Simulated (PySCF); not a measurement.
**[Eu(MeOH)2]3+: one run**

[Eu(MeOH)2]3+ (singlet in the valence; each metal's 4f electrons, 6 of them, lie in its core potential, out of spins and levels). PySCF 2.14.0, RKS TPSS, Eu lcecp-1-SVP with ECP52, O def2-SVP, H def2-SVP, C def2-SVP; non-relativistic Hamiltonian with scalar-relativistic core potentials where named; density fitting; no spin-orbit coupling. The geometry is an unrelaxed template.

```python
mol = gto.M(atom='''
Eu     0.00000     0.00000     0.00000
O      0.00000     0.00000     2.48500
H     -0.40000    -0.69280     3.03500
C      0.57500     0.99590     3.33500
H      1.33690     0.53560     3.96400
H      1.02860     1.78160     2.73080
H     -0.20460     1.42560     3.96400
O      0.00000     0.00000    -2.48500
H     -0.40000     0.69280    -3.03500
C      0.57500    -0.99590    -3.33500
H      1.33690    -0.53560    -3.96400
H      1.02860    -1.78160    -2.73080
H     -0.20460    -1.42560    -3.96400''',
    basis={'Eu': 'lcecp-1-SVP', 'O': 'def2-SVP', 'H': 'def2-SVP', 'C': 'def2-SVP'},
    ecp={'Eu': 'lcecp-1-SVP'},
    charge=3, spin=0)
mf = dft.RKS(mol, xc='TPSS')
mf.grids.atom_grid = (50, 194)  # f atoms: unpruned, at least (60, 302)
mf = mf.density_fit()  # fitting sets: Eu AutoAux, O def2-universal-JKFIT, H def2-universal-JKFIT, C def2-universal-JKFIT
mf.conv_tol = 1e-08; mf.max_cycle = 55
mf.kernel(dm0)  # dm0: free metal ions and neutral atoms
```

Run from Python with OMP_NUM_THREADS=2; the lines above give its settings. Where DIIS fails, smearing, a level shift and second-order steps follow.
It took 26 s on 2 threads of Arm Neoverse V1 (shared host), peak memory 0.87 GiB.

Where do the frontier levels lie, over both spins?

HOMO -20.54 eV, LUMO -18.74 eV. The 4f levels lie in the core potential and are missing.

What are the Mulliken charges and spins?


| atom | charge (e) | spin (e) |
| --- | --- | --- |
| Eu1 | 2.116 | 0.000 |
| O2 | -0.384 | 0.000 |
| H3 | 0.318 | 0.000 |
| C4 | 0.075 | 0.000 |
| H5 | 0.166 | 0.000 |
| H6 | 0.101 | 0.000 |
| H7 | 0.167 | 0.000 |
| O8 | -0.384 | 0.000 |
| H9 | 0.318 | 0.000 |
| C10 | 0.075 | 0.000 |
| H11 | 0.166 | 0.000 |
| H12 | 0.101 | 0.000 |
| H13 | 0.167 | 0.000 |
The spin of the 4f electrons in the core isn't counted.

An lcecp potential fixes the number of 4f electrons, so in runs with it no electron can move into or out of that shell.
